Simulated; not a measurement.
HCl-, multiplicity 2 (lowest of 2S+1 = 2, 4 at CCSD(T)/def2-TZVPP on PBE0 minima; our sources give no spin for the ground state, which may be another), most abundant isotopes (1.0078 and 34.9689 u). Constants from fifth-degree fits in 1/R to seven points on the lowest solution found; no spin–orbit coupling, no relativity up to Kr; the minimum is a shallow well of H beside Cl⁻, which lies above HCl + e⁻. Its zero-point motion reaches past the fitted points, so ω_e x_e and α_e are rough and describe only the curve near the minimum.

Cores are frozen in the correlated methods. CBS: X⁻³ extrapolation of the correlation energy, Hartree–Fock from the larger set.

Codes used: unnamed code (Gaussian orbitals). Values without a source in brackets are computed.

```json
[
 {"level": "PBE/def2-TZVPP", "r_e (Å)": "2.1197", "ω_e (cm⁻¹)": "599.5", "ω_e x_e (cm⁻¹)": "29.6", "α_e (cm⁻¹)": "0.244"},
 {"level": "CCSD(T)/CBS(aug-cc-pV(Q+d)Z, aug-cc-pV(5+d)Z)", "r_e (Å)": "2.0577", "ω_e (cm⁻¹)": "459.9", "ω_e x_e (cm⁻¹)": "56.6", "α_e (cm⁻¹)": "0.0559"}
]
```

Task: Predict ω_e, ω_e x_e, B_e and the fall in zero-point energy on putting deuterium (2.014102 u) for H, at CCSD(T)/CBS(aug-cc-pV(Q+d)Z, aug-cc-pV(5+d)Z).

Result: 
The curve stays; ρ = √(μ_H/μ_D) = √(0.97959/1.90441) = 0.71720. ω_e scales with ρ: 330 cm⁻¹; ω_e x_e and B_e with ρ²: 29.1 and 2.091 cm⁻¹. By these constants the zero-point energy falls by roughly 58 cm⁻¹, by which D₀ of the deuteride (to D + Cl⁻) is larger; in so shallow a well this is only an estimate.

The program is a quantum-chemistry and plane-wave code.
